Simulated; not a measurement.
Program: an electronic-structure code.

Input file:

```yaml
crystal:
  periodic: [false, false, false]
  atoms:
    - { symbol: Al, position_ang: [0.469649, 0.842075, 0.680748] }
    - { symbol: S, position_ang: [0.037767, 2.527885, -0.660808] }
    - { symbol: "N", position_ang: [2.137582, 0.268924, 0.760105] }
    - { symbol: "N", position_ang: [-0.828326, 0.099316, 1.623038] }
    - { symbol: H, position_ang: [-1.268772, -0.47954, -1.810073] }
    - { symbol: P, position_ang: [-1.349443, -1.846819, -2.142882] }
    - { symbol: H, position_ang: [-1.148536, 2.832315, -0.120699] }
    - { symbol: H, position_ang: [2.921126, 0.755837, 0.366157] }
    - { symbol: H, position_ang: [2.435285, -0.591416, 1.180551] }
    - { symbol: H, position_ang: [-0.685709, -0.551858, 2.372976] }
    - { symbol: H, position_ang: [-1.80682, 0.286204, 1.507533] }
    - { symbol: H, position_ang: [-0.793374, -2.28353, -0.923692] }
    - { symbol: H, position_ang: [-0.120427, -1.859293, -2.832955] }
basis:
  gaussian: { orbitals: "6-31G*" }
hamiltonian:
  xc: { name: BHLYP }
neb:
  order_check: false
  images: 5
  f_tol: 0.03
  max_iterations: 8
  optimiser: fire
  climbing: true
  final_atoms:
    - { symbol: Al, position: [0.17312517, -0.2956454, 0.30350384] }
    - { symbol: S, position: [-0.40553504, 2.15144977, -1.038405] }
    - { symbol: "N", position: [1.93540215, -0.18032019, 0.5250026] }
    - { symbol: "N", position: [-0.87415197, 0.10380687, 1.69686377] }
    - { symbol: H, position: [-1.17625326, 1.78487849, -2.06574044] }
    - { symbol: P, position: [-0.76500372, -1.55533133, -1.44769655] }
    - { symbol: H, position: [-1.43852196, 2.41160067, -0.23589729] }
    - { symbol: H, position: [2.60900335, -0.58647546, -0.0969443] }
    - { symbol: H, position: [2.3997391, 0.34755892, 1.24102883] }
    - { symbol: H, position: [-0.52431912, 0.19356235, 2.63337274] }
    - { symbol: H, position: [-1.86252087, -0.06807758, 1.72107791] }
    - { symbol: H, position: [-0.42607898, -2.82487373, -0.92902952] }
    - { symbol: H, position: [0.35511715, -1.48203338, -2.30713758] }
  initial_path: idpp
```

Run as:

```bash
$ dft run input.yaml --threads 2 --pin off --max-ram 3072MiB --backend cpu --events-out ev --progress --plain --runs-dir out
```

**Question.** What does the program answer?

**Answer.** The input was rejected before any iteration.

```
Error: 13 input errors — fix all and re-run
  1. invalid value for `neb.final_atoms`: atom 0 takes position alone, and under basis.gaussian position_ang alone
  2. invalid value for `neb.final_atoms`: atom 1 takes position alone, and under basis.gaussian position_ang alone
  3. invalid value for `neb.final_atoms`: atom 2 takes position alone, and under basis.gaussian position_ang alone
  4. invalid value for `neb.final_atoms`: atom 3 takes position alone, and under basis.gaussian position_ang alone
  5. invalid value for `neb.final_atoms`: atom 4 takes position alone, and under basis.gaussian position_ang alone
  6. invalid value for `neb.final_atoms`: atom 5 takes position alone, and under basis.gaussian position_ang alone
  7. invalid value for `neb.final_atoms`: atom 6 takes position alone, and under basis.gaussian position_ang alone
  8. invalid value for `neb.final_atoms`: atom 7 takes position alone, and under basis.gaussian position_ang alone
  9. invalid value for `neb.final_atoms`: atom 8 takes position alone, and under basis.gaussian position_ang alone
 10. invalid value for `neb.final_atoms`: atom 9 takes position alone, and under basis.gaussian position_ang alone
 11. invalid value for `neb.final_atoms`: atom 10 takes position alone, and under basis.gaussian position_ang alone
 12. invalid value for `neb.final_atoms`: atom 11 takes position alone, and under basis.gaussian position_ang alone
 13. invalid value for `neb.final_atoms`: atom 12 takes position alone, and under basis.gaussian position_ang alone
```

The BHLYP/6-31G* path search behind this (13 atoms in its input) lasted 0.02 s of wall time on 2 threads of AMD EPYC 9R45 (Zen 5). The host was shared, so the time is rough. The program was a development build.
